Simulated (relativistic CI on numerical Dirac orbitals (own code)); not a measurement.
**Hyperfine structure of Pa⁸²⁺, mass number 231**

Calculated at this level of theory: Dirac-Coulomb-Breit CI, orbitals from a KLI potential per configuration, a model potential for QED, unscaled Slater integrals (own radial code, finite nucleus).

Configuration list (outside the closed core 1s2): 2s2.2p5, 2s.2p6, 2s2.2p4.3s, 2s2.2p4.3p, 2p6.3s, 2s2.2p4.3d, 2p6.3p, 2p6.3d, 2s.2p5.3s, 2s.2p5.3p, 2s.2p5.3d, 2s2.2p4.4s, 2s2.2p4.4p, 2s2.2p4.4d, 2s2.2p4.4f, 2s2.2p3.3s2. Levels of other configurations are missing.

Nuclear spin I = 3/2, μ = 1.99 μN, Q = -1.72 b (tables of Stone and Pyykkö). The electronic factors are computed for point nuclear moments, without core polarisation or the Bohr-Weisskopf and QED corrections.

```
             Level   E (eV)  A (GHz)  B (GHz)
   2s2.2p5 2P°_3/2      0.0     2170     5730
   2s2.2p5 2P°_1/2   3710.5    29960         
     2s.2p6 2S_1/2   4384.7    89510         
 2s2.2p4.3s 4P_5/2  12776.2     6763     -199
 2s2.2p4.3s 2P_3/2  12791.1    -2430    -77.3
 2s2.2p4.3s 2S_1/2  12866.1    25150         
2s2.2p4.3p 2P°_1/2  13054.0     8807         
2s2.2p4.3p 4D°_7/2  14024.9     1510    -1970
```

Levels with J = 0, under 50 % of one LS term, or S terms without an open s electron are left out. Small factors come from cancelling terms and can be off by tens of per cent or more.

At this charge energies of transitions that change n are usually good to better than 1 %, and those within a shell (Δn = 0) to a few per cent.

Problem. Give the hyperfine levels of 2s2.2p5 2P°_1/2 relative to its centre of gravity.

Solution. With K = F(F + 1) − I(I + 1) − J(J + 1), E = AK/2: F = 1: -37450, F = 2: 22470 GHz.

LS names give the leading component of a level, which can be under half, so a name can repeat, a term be missing and a line seem to break the LS rules.

Timing: the run behind this took 0.71 s on one thread (processor not recorded).
